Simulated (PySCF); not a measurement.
Input for PySCF:
```python
from pyscf import gto, scf, dft

mol = gto.M(
    atom='''
C    -0.724390   -0.872889   -0.091291
N     0.557627   -1.037052   -0.152594
N     1.090456    0.169740   -0.011798
C     0.151676    1.090370    0.137475
N    -1.016741    0.448475    0.090126
H    -1.444037   -1.664184   -0.172088
H     2.100373    0.283806   -0.028351
H     0.299700    2.146388    0.270583
H    -1.939149    0.860963    0.172623
''',
    basis='sto-3g',
    charge=1,
    spin=0,
    verbose=4,
)

mf = dft.RKS(mol)
mf.xc = 'pbe0'
mf.kernel()
```

What nuclear repulsion energy does PBE0/STO-3G run with PySCF give?

176.4873 Eh

Predict the HOMO-LUMO gap from PBE0/STO-3G.

8.11 eV

Estimate the total energy that PBE0/STO-3G returns for this input.

-239.2820 Eh

What number of basis functions does PBE0/STO-3G give?

29

What HOMO energy does PBE0/STO-3G give?

-13.19 eV

What Mulliken (on the basis functions themselves) charges in atom order does PBE0/STO-3G give?

C1 0.14, N2 -0.07, N3 -0.14, C4 0.18, N5 -0.22, H6 0.20, H7 0.36, H8 0.21, H9 0.34
